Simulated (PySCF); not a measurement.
# Radial density of Rn (radon, neutral)

M06, [Xe] 4f14 5d10 6s2 6p5 6d1, one real determinant (an excited configuration). Calculation: PySCF 2.14, in aug-cc-pVQZ-DK3 (10s9p7d4f2g, 118 functions); scalar relativity by spin-free X2C-1e.

```csv
r (bohr),4πr²ρ (e/bohr),4πr²(ρα − ρβ)
0.0193,106.2,0.0094
0.0325,142.4,0.0143
0.0547,158.4,0.0034
0.0920,132.6,0.0162
0.155,143.2,0.0110
0.260,95.47,0.0455
0.438,77.75,0.0000
0.736,31.34,0.1396
1.24,13.17,0.0730
2.08,4.628,0.6932
3.50,1.077,0.3532
5.89,0.1795,0.1654
9.91,0.0008265,0.0008
```

Densities and radii are taken from the X2C orbitals without a picture-change correction, which distorts them close to the nucleus.

⟨L²⟩ = 7.99 against 12 for a pure F term, so this real determinant mixes terms. Spin-orbit coupling, absent here, splits the open shell strongly. The outer electron is Rydberg-like, and this basis confines it to a smaller radius and binds it less than a complete one would.
